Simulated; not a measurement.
Spin moment (Bohr magnetons)/spin density at the nucleus (e/bohr^3) across the periodic table, neutral atoms in their NIST ground configurations, period by period with the f blocks last; some elements are not shown. All-electron calculation, scalar-relativistic Kohn-Sham, BLYP, spin-polarised, spherical densities, finite nucleus; open shells are filled with parallel spins first (spin-orbit coupling, left out, can overturn this in heavy ions); Fermi nuclear charge, rms radius of each element as measured or else 0.836 A^(1/3) + 0.57 fm. Program: a radial shooting solver on a logarithmic mesh with Libxc functionals.

Li 1/0.267  B 1/0.0117  C 2/0.0392  N 3/0.0746  O 2/0.0552  F 1/0.0263
Al 1/-0.0690  Si 2/-0.110  P 3/-0.108  S 2/-0.0361  Cl 1/-0.00103
K 1/1.34  Sc 1/0.00584  Ti 2/0.0289  V 3/0.0594  Cr 6/3.36  Mn 5/0.119  Fe 4/0.0983  Co 3/0.0688  Ni 2/0.0385  Cu 1/7.02  Ga 1/-0.253  Ge 2/-0.483  As 3/-0.659  Se 2/-0.438  Br 1/-0.210
Rb 1/3.57  Zr 2/-0.131  Nb 5/7.82  Mo 6/8.47  Tc 5/-0.327  Ru 4/11.8  Rh 3/13.5  Ag 1/17.1  In 1/-0.560  Sn 2/-1.12  Sb 3/-1.61  Te 2/-1.11  I 1/-0.563
Cs 1/8.13  Lu 1/-0.147  Hf 2/-0.118  Ta 3/-0.151  W 4/-0.303  Re 5/-0.571  Os 4/-0.365  Ir 3/-0.269  Pt 2/112  Au 1/128  Tl 1/-3.73  Pb 2/-7.93  Bi 3/-12.2  Po 2/-9.04  At 1/-4.90
Fr 1/53.4  Lr 1/-15.7  Rf 2/1.04  Db 3/3.89  Sg 4/7.03  Bh 5/10.2  Hs 4/11.4
La 1/-0.131  Ce 2/0.167  Pr 3/0.799  Nd 4/1.19  Pm 5/1.62  Sm 6/2.08  Eu 7/2.60  Gd 8/2.94  Tb 5/2.16  Dy 4/1.82  Ho 3/1.45  Er 2/1.01  Tm 1/0.534
Ac 1/-0.0964  Th 2/-0.0776  Pa 3/0.0919  U 4/0.267  Np 5/0.421  Pu 6/0.0531  Am 7/-0.107  Cm 8/0.339  Bk 5/-0.581  Cf 4/-0.738  Es 3/-0.786  Fm 2/-0.693  Md 1/-0.440

Run times: 87 timed runs behind this took 0.23 to 0.91 s of wall time each (median 0.38 s), on one thread (processor not recorded).
